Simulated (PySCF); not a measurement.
**A single-point calculation**

[At2]− (sextet). PySCF 2.14.0, UKS B3LYP, At def2-SVP with ECP60; non-relativistic Hamiltonian with scalar-relativistic core potentials where named; density fitting; no spin-orbit coupling. Purpose: multiplicity 6 at the relaxed geometry.

```python
mol = gto.M(atom='''
At    -0.00000    -0.00000     1.75608
At     0.00000     0.00000    -1.75608''',
    basis={'At': 'def2-SVP'},
    ecp={'At': 'def2-SVP'},
    charge=-1, spin=5)
mf = dft.UKS(mol, xc='B3LYP')
mf.grids.atom_grid = (50, 194)
mf = mf.density_fit()  # fitting sets: At def2-universal-JKFIT
mf.conv_tol = 1e-08; mf.max_cycle = 55
mf.kernel(dm0)  # dm0: free metal ions and neutral atoms
```

Run from Python with OMP_NUM_THREADS=2; the lines above give its settings. Where DIIS fails, smearing, a level shift and second-order steps follow.
It took 0.4 s on 2 threads of Arm Neoverse V2, on a shared host.

Question: Where do the frontier levels lie, over both spins?

Answer: HOMO 9.85 eV, LUMO -0.58 eV. The highest filled level lies above zero, as often for anions with such functionals and bases; it isn't the detachment energy. An empty level of one spin lies below a filled level of the other.

Question: What does the SCF print?

Answer: 
```
init E= -527.090774802614
cycle= 1 E= -524.347290682365  delta_E= 2.74  |g|= 0.433  |ddm|= 12.9
cycle= 2 E= -524.394741615194  delta_E= -0.0475  |g|= 0.277  |ddm|= 2.47
cycle= 3 E= -524.436226014374  delta_E= -0.0415  |g|= 0.0452  |ddm|= 1.47
cycle= 4 E= -524.437743234319  delta_E= -0.00152  |g|= 0.00306  |ddm|= 0.286
cycle= 5 E= -524.437753819821  delta_E= -1.06e-05  |g|= 0.000315  |ddm|= 0.0382
cycle= 6 E= -524.437754038163  delta_E= -2.18e-07  |g|= 4.21e-05  |ddm|= 0.00591
cycle= 7 E= -524.43775404386  delta_E= -5.7e-09  |g|= 6.38e-06  |ddm|= 0.00127
Extra cycle  E= -524.437754043985  delta_E= -1.25e-10  |g|= 3.8e-06  |ddm|= 0.000144
converged SCF energy = -524.437754043985  <S^2> = 8.7519185  2S+1 = 6.0006395
```

Question: What are the Mulliken charges and spins?

Answer: 
| atom | charge (e) | spin (e) |
| --- | --- | --- |
| At1 | -0.500 | 2.500 |
| At2 | -0.500 | 2.500 |

Question: How does its energy compare with the relaxed doublet of charge -1 in vacuum?

Answer: It lies 22.378 eV higher.

Open shells may have lower solutions than the one found.
